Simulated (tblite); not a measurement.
C4H13AlFN.
Atom-mapped SMILES: `[CH3:1][CH:2]([CH3:3])[Al@-:4]([CH3:5])([NH3+:6])[F:7]` (hydrogens: H8, H9, H10 on C1; H11 on C2; H12, H13, H14 on C3; H15, H16, H17 on C5; H18, H19, H20 on N6)

Computed with GFN2-xTB (tblite), gas phase: L-BFGS steps from a force-field or distance-geometry start until the largest atomic force falls under 0.01 eV/Å.

Step 7: E = -652.3196 eV
```
atom  x, y, z in Å  |  force x, y, z in eV/Å
C1      1.4447    0.5486    1.3177    0.062  -0.081  -0.094
C2      1.0560    0.5667   -0.1779   -0.001  -0.013   0.017
C3      1.9126   -0.3915   -1.0425    0.074  -0.010   0.056
Al4    -0.9122    0.4492   -0.5087   -0.244  -0.192  -0.083
C5     -2.0774    0.9452    1.0083    0.008   0.120  -0.050
N6     -1.3202   -1.6609   -0.7588    0.046   0.005  -0.052
F7     -1.3696    0.9128   -2.0510    0.000  -0.217   0.119
H8      0.8257   -0.1301    1.9105    0.018   0.045  -0.150
H9      2.4813    0.2383    1.4456    0.075   0.030   0.012
H10     1.3493    1.5450    1.7491   -0.091  -0.086  -0.035
H11     1.2748    1.5867   -0.5290    0.293   0.025   0.004
H12     2.4726    0.1592   -1.7923    0.063   0.023  -0.041
H13     1.3209   -1.1392   -1.5748   -0.109   0.067  -0.015
H14     2.6253   -0.9427   -0.4357    0.099  -0.009   0.110
H15    -1.4958    1.6435    1.6160   -0.078  -0.005   0.122
H16    -2.9096    1.5292    0.6122   -0.206   0.005   0.133
H17    -2.4828    0.1964    1.6905   -0.012   0.054  -0.047
H18    -0.6263   -2.2889   -0.3688    0.114   0.058   0.142
H19    -1.3544   -1.8490   -1.7552   -0.076   0.088  -0.129
H20    -2.2203   -1.9078   -0.3583   -0.036   0.093  -0.019
```

Step 8: E = -652.3361 eV
```
atom  x, y, z in Å  |  force x, y, z in eV/Å
C1      1.4479    0.5487    1.3186    0.018  -0.100  -0.173
C2      1.0630    0.5709   -0.1815   -0.080  -0.032   0.004
C3      1.9194   -0.3958   -1.0457    0.006   0.055   0.104
Al4    -0.9225    0.4429   -0.5188   -0.078  -0.057   0.188
C5     -2.0871    0.9522    1.0148    0.035   0.048  -0.109
N6     -1.3183   -1.6566   -0.7613    0.036   0.002  -0.038
F7     -1.3749    0.8970   -2.0616   -0.029  -0.202   0.061
H8      0.8267   -0.1313    1.9079    0.036   0.021  -0.166
H9      2.4858    0.2417    1.4470    0.051   0.029   0.018
H10     1.3455    1.5414    1.7559   -0.076  -0.061  -0.062
H11     1.2956    1.5912   -0.5294    0.237  -0.055   0.020
H12     2.4791    0.1565   -1.7961    0.054  -0.013  -0.011
H13     1.3224   -1.1408   -1.5801   -0.057   0.102   0.036
H14     2.6312   -0.9466   -0.4345    0.053   0.009   0.057
H15    -1.5007    1.6469    1.6271   -0.141  -0.055   0.034
H16    -2.9274    1.5330    0.6224   -0.100  -0.025   0.180
H17    -2.4904    0.1966    1.6976    0.035   0.130  -0.123
H18    -0.6270   -2.2841   -0.3678    0.157   0.039   0.145
H19    -1.3563   -1.8488   -1.7556   -0.050   0.077  -0.190
H20    -2.2172   -1.9042   -0.3620   -0.107   0.088   0.026
```

Step 9: E = -652.3487 eV
```
atom  x, y, z in Å  |  force x, y, z in eV/Å
C1      1.4509    0.5475    1.3165   -0.010  -0.070  -0.166
C2      1.0672    0.5740   -0.1846   -0.080  -0.025  -0.024
C3      1.9249   -0.3983   -1.0466   -0.037   0.077   0.093
Al4    -0.9319    0.4367   -0.5235    0.070   0.054   0.318
C5     -2.0944    0.9585    1.0181    0.021  -0.001  -0.117
N6     -1.3162   -1.6538   -0.7640    0.008  -0.034  -0.031
F7     -1.3796    0.8808   -2.0685   -0.051  -0.191   0.025
H8      0.8281   -0.1321    1.9027    0.035  -0.032  -0.155
H9      2.4903    0.2450    1.4483    0.022   0.027   0.007
H10     1.3410    1.5370    1.7598   -0.058  -0.046  -0.088
H11     1.3161    1.5933   -0.5292    0.162  -0.112   0.029
H12     2.4849    0.1540   -1.7990    0.034  -0.046   0.034
H13     1.3226   -1.1400   -1.5834   -0.005   0.118   0.077
H14     2.6367   -0.9493   -0.4324   -0.001   0.031   0.007
H15    -1.5071    1.6486    1.6364   -0.159  -0.062  -0.024
H16    -2.9432    1.5355    0.6337   -0.027  -0.027   0.183
H17    -2.4956    0.1991    1.7007    0.056   0.134  -0.148
H18    -0.6250   -2.2792   -0.3646    0.130   0.054   0.099
H19    -1.3588   -1.8471   -1.7589   -0.015   0.065  -0.151
H20    -2.2162   -1.8994   -0.3647   -0.096   0.085   0.032
```

Problem. Estimate the geometry and energy of step 10. (The exact step hangs on the optimiser's Hessian estimate; all steps are aligned on step 9, rigid shifts and turns removed.)

Solution. E = -652.3632 eV, largest force 0.419 eV/Å
```
atom  x, y, z in Å  |  force x, y, z in eV/Å
C1      1.4543    0.5451    1.3112   -0.029  -0.015  -0.093
C2      1.0710    0.5774   -0.1887   -0.017  -0.002  -0.053
C3      1.9307   -0.3998   -1.0461   -0.060   0.066   0.042
Al4    -0.9419    0.4326   -0.5238    0.216   0.143   0.329
C5     -2.1030    0.9658    1.0196   -0.019  -0.027  -0.082
N6     -1.3140   -1.6519   -0.7681   -0.026  -0.059  -0.013
F7     -1.3862    0.8561   -2.0754   -0.062  -0.177   0.025
H8      0.8306   -0.1339    1.8933    0.018  -0.115  -0.125
H9      2.4958    0.2496    1.4501   -0.013   0.022  -0.022
H10     1.3346    1.5303    1.7627   -0.039  -0.024  -0.118
H11     1.3443    1.5934   -0.5284    0.057  -0.141   0.027
H12     2.4929    0.1497   -1.8018    0.006  -0.065   0.086
H13     1.3233   -1.1367   -1.5858    0.034   0.108   0.108
H14     2.6432   -0.9520   -0.4302   -0.066   0.056  -0.034
H15    -1.5185    1.6494    1.6470   -0.130  -0.030  -0.064
H16    -2.9626    1.5381    0.6516    0.025  -0.005   0.137
H17    -2.5009    0.2050    1.7017    0.060   0.062  -0.135
H18    -0.6204   -2.2718   -0.3592    0.055   0.081   0.015
H19    -1.3618   -1.8437   -1.7652    0.030   0.047  -0.048
H20    -2.2164   -1.8919   -0.3675   -0.040   0.073   0.017
```

The energy changes by -0.0145 eV. The first-order estimate −F·Δx gives -0.0203 eV and the mean of the old and new forces, exact on a quadratic surface, -0.0145 eV. The step makes an angle of 61° with the force vector and moves no atom by more than 0.028 Å.

What follows is the cost of the whole relaxation. The run took 3.0 s of wall time on Intel Xeon at 2.70 GHz, one thread, shared host.
